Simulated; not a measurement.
`[SiH3]B1CN1` + `B[Si](C)(C)F` → `B[Si](C)(F)[SiH3]` + `CB1CN1`  (redistribution)

Computed with an electronic-structure code on PBE0-D4/def2-TZVP structures; ΔE is electronic, products minus reactants. CCSD(T)/CBS is the MP2 limit (def2-TZVPP, def2-QZVPP) plus CCSD(T) − MP2 in def2-TZVPP, frozen cores. DFT in def2-TZVPP. B3LYP here is the variant with VWN-RPA as its local correlation; programs differ in this.

CCSD(T)/CBS gives 0.0 kJ/mol.

Another level gave -1.2 kJ/mol. Which?
A. PBE-D4/def2-TZVPP
B. B3LYP-D4/def2-TZVPP
C. SCS-MP2/def2-TZVPP
D. ωB97M-V/def2-TZVPP

D. ωB97M-V -1.2, PBE-D4 -13.2, B3LYP-D4 -6.6, SCS-MP2/def2-TZVPP 3.6 kJ/mol.

Largest T1 diagnostic among the species: 0.014.

From PBE to PBE0 (25 % exact exchange), in def2-TZVPP and without D4, ΔE moves by +3.2 kJ/mol.

CCSD(T)/CBS has its own doubt, a few kJ/mol and more with outer-core shells, so smaller differences from it don't rank the levels.

Wall-clock times of runs on species here: PBE0-D4/def2-TZVP vibrational analysis (2 runs), 2 to 2.4 min each. They ran on 2 threads of Arm Neoverse V1. Shared hosts; development build.
